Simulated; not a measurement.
Cost and result for the atomization energy of `O=C=NB(Cl)Cl` (6 atoms, 5 bonds).

Charge 0, multiplicity 1. Geometry: relaxed with PBE0-D4/def2-TZVP. It is one conformer, not always the lowest. Program: an electronic-structure code. All runs use 4 threads of an Arm Neoverse V2 on a shared host. Times are those of one run each, without the atoms' runs, and a repeat can differ threefold. Electronic energies, without spin–orbit coupling; frozen cores. CCSD(T)/CBS adds CCSD(T) − MP2 in def2-TZVPP to the MP2 limit, and its time is that of the two runs behind it. T1 = 0.015. HSE06 is the plane-wave form, built on full-range PBE exchange.

CCSD(T)/CBS is a level of theory with its own doubt, some kJ/mol a heavy atom from the limit and from the frozen cores, so smaller differences don't rank the functionals.

| level | functions | wall time |
| --- | --- | --- |
| LDA (SPW92)/def2-TZVPP | 208 | 0.8 s |
| revPBE-D4/def2-TZVPP | 208 | 1.3 s |
| PBE-D4/def2-TZVPP (with forces) | 208 | 1.6 s |
| BHLYP-D4/def2-TZVPP | 208 | 2 s |
| HSE06-D4/def2-TZVPP | 208 | 2.2 s |
| CCSD(T)/def2-SVP | 92 | 2.4 s |
| RPA@PBE/def2-TZVPP | 208 | 2.9 s |
| PBE-QIDH/def2-TZVPP | 208 | 3.3 s |
| B2PLYP/def2-TZVPP | 208 | 3.5 s |
| ωB97X-V/def2-TZVPP | 208 | 4.9 s |
| MP2/def2-QZVPP | 368 | 9.5 s |
| CCSD(T)/def2-TZVPP | 208 | 66 s |
| CCSD(T)/CBS(def2) | – | 76 s |

Question: What atomization energy does each give, and how far from CCSD(T)/CBS? (Estimate.)

Answer: Computed: 
| level | atomization (kJ/mol) | difference from CCSD(T)/CBS | per bond |
| --- | --- | --- | --- |
| LDA (SPW92)/def2-TZVPP | 3322.6 | 593.1 | 118.6 |
| revPBE-D4/def2-TZVPP | 2832.1 | 102.6 | 20.5 |
| PBE-D4/def2-TZVPP (with forces) | 2939.0 | 209.5 | 41.9 |
| BHLYP-D4/def2-TZVPP | 2601.6 | -127.9 | -25.6 |
| HSE06-D4/def2-TZVPP | 2817.2 | 87.7 | 17.5 |
| CCSD(T)/def2-SVP | 2602.9 | -126.6 | -25.3 |
| RPA@PBE/def2-TZVPP | 2468.9 | -260.6 | -52.1 |
| PBE-QIDH/def2-TZVPP | 2763.9 | 34.4 | 6.9 |
| B2PLYP/def2-TZVPP | 2742.7 | 13.2 | 2.6 |
| ωB97X-V/def2-TZVPP | 2768.3 | 38.8 | 7.8 |
| MP2/def2-QZVPP | 2866.1 | 136.6 | 27.3 |
| CCSD(T)/def2-TZVPP | 2640.9 | -88.6 | -17.7 |
| CCSD(T)/CBS(def2) | 2729.5 | 0.0 | 0.0 |

At CCSD(T), def2-SVP lies −126.6 kJ/mol from the extrapolated value and def2-TZVPP −88.7 kJ/mol: correlation converges slowly with the basis, and small sets miss more of it in the bonded molecule than in its fragments. From r2SCAN to r2SCAN0 (25 % exact exchange), in def2-TZVPP and without D4, the atomization energy moves by −104.1 kJ/mol: exact exchange takes away binding that semilocal exchange gives to molecules. Leaving LDA and LC-ωPBE aside and taking each functional with its dispersion term where it has one, the values spread over 337.4 kJ/mol, from BHLYP-D4 to PBE-D4. LDA lies +401.0 kJ/mol from PBE without D4, its usual overbinding.
